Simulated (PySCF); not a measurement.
Molecule: `[SiH2](OC)NC=O`, C2H7NO2Si.

Molfile (atoms numbered from 1):
```
C2H7NO2Si
     RDKit          3D

 13 12  0  0  0  0  0  0  0  0999 V2000
   -2.4074   -0.1116    1.9145 C   0  0  0  0  0  0  0  0  0  0  0  0
   -1.4693    0.2537    0.9428 O   0  0  0  0  0  0  0  0  0  0  0  0
   -0.0534   -0.5635    0.6435 Si  0  0  0  0  0  4  0  0  0  0  0  0
    0.6052    0.3949   -0.6848 N   0  0  0  0  0  0  0  0  0  0  0  0
    1.7990    0.0106   -1.2005 C   0  0  0  0  0  0  0  0  0  0  0  0
    2.4024   -0.9517   -0.7753 O   0  0  0  0  0  0  0  0  0  0  0  0
   -2.8072   -1.1291    1.7460 H   0  0  0  0  0  0  0  0  0  0  0  0
   -1.9843   -0.0755    2.9356 H   0  0  0  0  0  0  0  0  0  0  0  0
   -3.2521    0.5925    1.8741 H   0  0  0  0  0  0  0  0  0  0  0  0
    0.8419   -0.5355    1.8331 H   0  0  0  0  0  0  0  0  0  0  0  0
   -0.3276   -1.9651    0.2202 H   0  0  0  0  0  0  0  0  0  0  0  0
    0.1293    1.2057   -1.0659 H   0  0  0  0  0  0  0  0  0  0  0  0
    2.1795    0.6413   -2.0384 H   0  0  0  0  0  0  0  0  0  0  0  0
  1  2  1  0
  2  3  1  0
  3  4  1  0
  4  5  1  0
  5  6  2  0
  1  7  1  0
  1  8  1  0
  1  9  1  0
  3 10  1  0
  3 11  1  0
  4 12  1  0
  5 13  1  0
M  END
```

Spin–spin couplings on one PBE0-D3(BJ)/def2-SVP geometry, PySCF 2.14.0 with density-fitted response routines, gas phase, non-relativistic, equivalent pairs averaged (spin–dipole term only in couplings to heteroatoms); isotopes 29Si, 1H, 13C, 15N, 17O; basis pcJ-1.

Question: How do the couplings (Hz) change with the functional? Times are CPU seconds on 1 thread of an AMD EPYC 9R45 96-Core, shared host.

Answer: 
```
functional  functions  1J(Si3,H10)  1J(C5,H13)  1J(C1,H7)  1J(N4,H12)  1J(Si3,N4)  1J(N4,C5)  1J(O2,Si3)  core-s
        HF        236       -299.7       231.7      179.3      -108.1        40.7      -22.2         7.8      19
       LDA        236       -220.7       153.7      111.0       -71.6        14.6       -6.0       -34.1      15
       PBE        236       -241.0       178.5      133.9       -79.6        17.3       -8.6       -32.3      20
       KT2        236       -272.1       193.4      141.7       -86.0        16.2       -3.8       -32.7      22
      PBE0        236       -249.3       185.4      139.0       -84.4        21.8      -11.1       -22.9      24
     B97-2        236       -259.2       178.6      133.5       -81.3        25.9      -11.0       -18.9      22
 BHandHLYP        236       -281.7       209.3      158.8       -96.0        27.5      -15.5       -14.0      25
 CAM-B3LYP        236       -265.6       194.1      144.7       -88.5        23.5      -12.3       -20.9      32
```
